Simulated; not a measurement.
Trial structure: Ti(OH)4 (intended: bonds 4 H–O, 4 O–Ti), bond O8-H9 stretched by 1.4 A.

```xyz
9

Ti     0.0848    -0.0058    -0.1555
O      1.4273    -0.2896    -1.1979
H      2.3577    -0.0939    -1.3210
O      0.5688     0.1354     1.4964
H      0.6311     0.9169     2.0537
O     -0.6628     1.5080    -0.5821
H     -1.2011     1.6390    -1.3692
O     -1.1107    -1.2595    -0.3202
H     -2.0953    -2.5507     1.3955
```
Charge 0, spin multiplicity 3.

Problem. What does the optimisation end at, by PBE0/def2-TZVP, unrestricted?

Solution. After 27 energy evaluations the energy has fallen by 12.1 kcal/mol and it ends as separated H3O4Ti + H (closest contact O8···H9 3.7 Å). The end point (C1): not proven a minimum (small imaginary modes left: 12i cm⁻¹).

Final geometry:
```xyz
9

Ti     0.1828     0.2684    -0.3205
O      1.5858    -0.1613    -1.3607
H      2.3882    -0.6527    -1.1773
O      0.5535     0.2961     1.4333
H      0.4673     0.9583     2.1204
O     -0.5183     1.8309    -0.8582
H     -1.3691     2.0930    -1.2104
O     -1.0245    -1.0959    -0.5441
H     -2.2660    -3.5370     1.9172
```

Another start of this set ends 38.9 kcal/mol lower at this level (the intended structure, bonds 4 H–O, 4 O–Ti; C1). At the end point <S²> = 2.01. The multiplicity was held at 3; other spin states were not compared, and one may lie lower. Which piece holds the spin is not read from the run. Distances between the pieces and their soft modes are only loosely converged. Bonds are judged by distance (1.2 times the sum of covalent radii, 1.32 for bridging hydrogen, 1.5 where pieces are held stiffly; atoms across a flat four-ring of two O, N, S or halogen bridges, and doubly bridged s-block atoms, are not joined).
